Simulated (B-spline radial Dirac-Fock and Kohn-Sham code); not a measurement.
# Magnetic form factor of the 4f shell of At²⁸⁺

System: the At²⁸⁺ ion, configuration [Kr] 4d10 4f11.

Input of the calculation (task.json; shells as n, l, electrons):

```json
{"items": [{
  "Z": 85,
  "q": 28,
  "cfg": [[1, 0, 2], [2, 0, 2], [2, 1, 6], [3, 0, 2], [3, 1, 6], [3, 2, 10], [4, 0, 2], [4, 1, 6], [4, 2, 10], [4, 3, 11]],
  "A": 210,
  "rrms": 5.5391,
  "do": ["scatter"],
  "s": [0.0, 0.07, 0.09, 0.11, 0.13, 0.16, 0.2, 0.25, 0.31, 0.38, 0.46, 0.57, 0.7, 0.86, 1.06, 1.3, 1.59, 1.96, 2.41, 2.96, 3.64, 4.48, 5.5],
  "pz": [0, 0.1, 0.2, 0.3, 0.4, 0.5, 0.6, 0.8, 1.0, 1.2, 1.4, 1.6, 1.8, 2.0, 2.5, 3.0, 4.0, 5.0, 7.0, 10.0, 15.0, 20.0, 30.0, 40.0, 60.0, 100.0],
  "hv_scatter": [2000, 5000, 10000, 17479.3, 30000, 100000, 200000, 1000000]
}]}
```

Run with: `python xray_run.py task.json out`

Model: configuration-average Dirac-Fock orbitals. Program: an atomic code on a B-spline grid. ⟨j_K⟩ is the integral of the 4f radial density with the spherical Bessel function j_K(4πsr), s = sin θ/λ.

Hund's rules give S = 3/2, L = 6, J = 15/2 for 4f11, so g = 1.200, and the dipole approximation is F = ⟨j0⟩ + C₂⟨j2⟩ with C₂ = (2 − g)/g = 0.667.

```tsv
s (Å⁻¹)	⟨j0⟩	⟨j2⟩	⟨j4⟩	⟨j6⟩	F (dipole)
0	1.0000	0.0000	0.0000	0.0000	1.0000
0.07	0.9940	0.0024	0.0000	0.0000	0.9956
0.09	0.9900	0.0040	0.0000	0.0000	0.9927
0.11	0.9852	0.0059	0.0000	0.0000	0.9891
0.13	0.9793	0.0082	0.0000	0.0000	0.9848
0.16	0.9689	0.0124	0.0001	0.0000	0.9771
0.2	0.9518	0.0191	0.0002	0.0000	0.9645
0.25	0.9257	0.0292	0.0004	0.0000	0.9452
0.31	0.8880	0.0436	0.0008	0.0000	0.9171
0.38	0.8366	0.0629	0.0018	0.0000	0.8785
0.46	0.7699	0.0869	0.0037	0.0001	0.8279
0.57	0.6691	0.1212	0.0079	0.0003	0.7499
0.7	0.5448	0.1592	0.0156	0.0010	0.6510
0.86	0.3976	0.1964	0.0293	0.0028	0.5285
1.06	0.2402	0.2216	0.0509	0.0073	0.3880
1.3	0.1039	0.2209	0.0777	0.0165	0.2511
1.59	0.0107	0.1888	0.1022	0.0317	0.1366
```

Radial moments of the shell: ⟨r²⟩ = 0.1677, ⟨r⁴⟩ = 0.04726, ⟨r⁶⟩ = 0.02027 in powers of bohr.
